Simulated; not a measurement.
Singlet and triplet states: Al-XY, Y = amino. Isolated molecules, 0 K electronic values unless said otherwise. Strings in code marks are SMILES.

Quantity: adiabatic spin-state energy, in kJ/mol. Some species have an unstable restricted or a spin-contaminated DFT solution; their geometries come from it and their DFT energies are left out. Coupled cluster starts from unrestricted HF for open shells and from restricted HF for singlets.

A: `[C-]#[N+][Al-][NH2]`: multiplicity 3 minus multiplicity 1
B: `[BH2][Al-][NH2]`: multiplicity 3 minus multiplicity 1
C: `[NH2][Al-][AlH2]`: multiplicity 3 minus multiplicity 1
D: `C=[CH][Al-][NH2]`: multiplicity 3 minus multiplicity 1

Q: Rank these by adiabatic spin-state energy (lowest first), as frozen-core SC-NEVPT2@CASSCF(2e,2o)/aug-cc-pVTZ // PBE0-D3(BJ)/def2-TZVPD gives it.

A: B (24.37 kJ/mol), C (34.93 kJ/mol), D (119.7 kJ/mol), A (152.5 kJ/mol)
